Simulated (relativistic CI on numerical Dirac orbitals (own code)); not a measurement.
**Md LXXIV: q coefficients and field-shift factors**

Calculated at this level of theory: Dirac-Coulomb-Breit CI, separate exchange-only KLI orbitals for each configuration, derivatives by finite differences, unscaled Slater integrals, QED left out (own radial code, finite nucleus).

Configurations in the expansion (outside the closed core [Ne] 3s2): 3p6 3d10, 3p6 3d9 4s, 3p6 3d9 4p, 3p6 3d9 4d, 3p5 3d10 4s, 3p6 3d9 4f, 3p6 3d8 4s2, 3p5 3d10 4p. Levels of other configurations are missing.

With x = (α/α₀)² − 1 an excitation energy changes as ω = ω₀ + qx; K = 2q/ω₀ is the relative enhancement. Terms are leading LS components, so labels can repeat. The field-shift factor is F = δν/δ⟨r²⟩ for the transition from the lowest level.

Lowest level 3p6 3d10 1S_0.

| Level | ω₀ (cm⁻¹) | q (cm⁻¹) | K | F (GHz/fm²) |
| --- | --- | --- | --- | --- |
| 3p6 3d9 4s 3D_3 | 26419896 | -8.877e+06 | -0.672 | 39800 |
| 3p6 3d9 4s 1D_2 | 26446024 | -8.867e+06 | -0.671 | 39800 |
| 3p6 3d9 4p 3P°_2 | 27844627 | -8.432e+06 | -0.606 | 7430 |
| 3p6 3d9 4p 3F°_3 | 27856386 | -8.435e+06 | -0.606 | 7390 |
| 3p6 3d9 4s 3D_1 | 28782107 | -6.431e+06 | -0.447 | 40100 |
| 3p6 3d9 4s 3D_2 | 28796228 | -6.429e+06 | -0.447 | 40100 |
| 3p6 3d9 4p 3F°_2 | 30201579 | -5.997e+06 | -0.397 | 7720 |
| 3p6 3d9 4p 3D°_1 | 30250959 | -5.975e+06 | -0.395 | 7700 |
| 3p6 3d9 4p 3F°_4 | 32254030 | -1.741e+06 | -0.108 | 1480 |
| 3p6 3d9 4p 1D°_2 | 32269682 | -1.777e+06 | -0.11 | 1840 |
| 3p6 3d9 4p 1P°_1 | 32283454 | -1.785e+06 | -0.111 | 1940 |
| 3p6 3d9 4p 3D°_3 | 32318463 | -1.734e+06 | -0.107 | 1480 |
| 3p5 3d10 4s 3P°_2 | 33595918 | -5.936e+06 | -0.353 | 39900 |

At this charge energies of transitions that change n are usually good to better than 1 %, and those within a shell (Δn = 0) to a few per cent.
